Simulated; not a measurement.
Start from `C[SiH](F)[SiH2]F` and change one atom or group to get `BC[SiH](C)F`.

PBE0-D4/def2-TZVP geometries, multiplicity 1. Each molecule was computed in one conformer, which needn't be the lowest.

```json
{"property": "size of the dipole moment (ωB97M-V/def2-TZVPP) / D", "`C[SiH](F)[SiH2]F`": "0.97"}
{"property": "HOMO energy (ωB97M-V/def2-TZVPP) / eV", "`C[SiH](F)[SiH2]F`": "-10.17"}
{"property": "LUMO energy (B3LYP/def2-TZVPP) / eV", "`C[SiH](F)[SiH2]F`": "-1.16"}
{"property": "HOMO energy (B3LYP/def2-TZVPP) / eV", "`C[SiH](F)[SiH2]F`": "-7.93"}
{"property": "LUMO energy (ωB97M-V/def2-TZVPP) / eV", "`C[SiH](F)[SiH2]F`": "0.80"}
{"property": "HOMO energy (PBE0/def2-TZVPP) / eV", "`C[SiH](F)[SiH2]F`": "-8.11"}
```

Question: What does the change do to each property? (Estimate.)

Answer: the program gave:
```
                                          property  `BC[SiH](C)F`  shift
size of the dipole moment (ωB97M-V/def2-TZVPP) / D           0.89  -0.08
             HOMO energy (ωB97M-V/def2-TZVPP) / eV         -11.17  -1.00
               LUMO energy (B3LYP/def2-TZVPP) / eV          -1.69  -0.53
               HOMO energy (B3LYP/def2-TZVPP) / eV          -8.72  -0.79
             LUMO energy (ωB97M-V/def2-TZVPP) / eV           0.43  -0.37
                HOMO energy (PBE0/def2-TZVPP) / eV          -8.94  -0.83
```

With PBE0 the HOMO falls by 0.83 eV and the LUMO falls by 0.51 eV, so the gap widens by about 0.32 eV. PBE moves the HOMO by -0.77 eV and ωB97M-V by -1.00 eV. Dipoles are sizes alone; their direction can turn.

B3LYP here is the variant with VWN-RPA as its local correlation; programs differ in this.

Positive LUMOs are unbound, so they and the gaps depend on the basis.

Wall-clock times of runs on species here (11 to 13 atoms): PBE0-D4/def2-TZVPP single point (2 runs), 2.9 to 4.2 s each; B97M-V/def2-TZVPP single point, 9 s; wB97M-V/def2-TZVPP single point (2 runs), 12 to 15 s each; PBE0-D4/def2-TZVP relaxation (2 runs), 21 to 49 s each; PBE0-D4/def2-TZVP vibrational analysis, 2.2 min. They ran on 4 threads of Arm Neoverse V1. The hosts were shared, and the program was a development build.
